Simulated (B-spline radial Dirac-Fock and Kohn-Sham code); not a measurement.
# Th⁵⁴⁺: scattering cross sections and density moments

System: Th⁵⁴⁺ in the configuration 1s2 2s2 2p6 3s2 3p6 3d10 4s2 4p6.

The run's input, task.json:

```json
{"items": [{
  "Z": 90,
  "q": 54,
  "cfg": [[1, 0, 2], [2, 0, 2], [2, 1, 6], [3, 0, 2], [3, 1, 6], [3, 2, 10], [4, 0, 2], [4, 1, 6]],
  "A": 232,
  "rrms": 5.7848,
  "do": ["scatter"],
  "s": [0.0, 0.04, 0.05, 0.06, 0.07, 0.09, 0.1, 0.13, 0.15, 0.19, 0.22, 0.27, 0.33, 0.4, 0.48, 0.58, 0.7, 0.85, 1.02, 1.24, 1.5, 1.81, 2.19],
  "pz": [0, 0.1, 0.14, 0.2, 0.28, 0.39, 0.54, 0.76, 1.1, 1.5, 2.1, 2.9, 4.1, 5.8, 8.1, 11.0, 16.0, 22.0, 32.0, 44.0, 62.0],
  "hv_scatter": [1000, 8047.8, 10000, 20000, 30000, 100000, 200000, 1000000]
}]}
```

Launch: `python xray_run.py task.json out`

Level of theory: Dirac-Fock densities; a radial finite-basis atomic code.

```
Sum of ⟨r⟩                          : 5.548 bohr
Sum of ⟨r²⟩                         : 1.338 bohr²
Sum of ⟨1/r⟩                        : 647.36 per bohr
Langevin diamagnetic susceptibility : -1.06 × 10⁻⁶ cm³/mol
Lamb shielding (α²/3)Σ⟨1/r⟩         : 11490 ppm
```

Coherent scattering is the Thomson cross section weighted by f₀², without anomalous dispersion; incoherent scattering is Klein-Nishina weighted by S. The Lamb formula is the non-relativistic shielding expression. Electron correlation is left out. A dash stands where the photon energy is too low for the impulse approximation behind that column.

```
hν (keV)  coherent (b)  incoherent (b)  incoherent per electron (b)
       1         860.6               –                            –
  8.0478         772.9               –                            –
      10         731.9               –                            –
      20         510.3           4.359                        0.121
      30         353.3           6.529                        0.181
     100         69.29           11.88                        0.330
     200         21.81           12.12                        0.337
    1000         1.120           7.404                        0.206
```

Incoherent scattering overtakes coherent scattering between 200 and 1000 keV.

Values without a named source are computed, but for edge energies of neutral atoms, which are taken from tables.
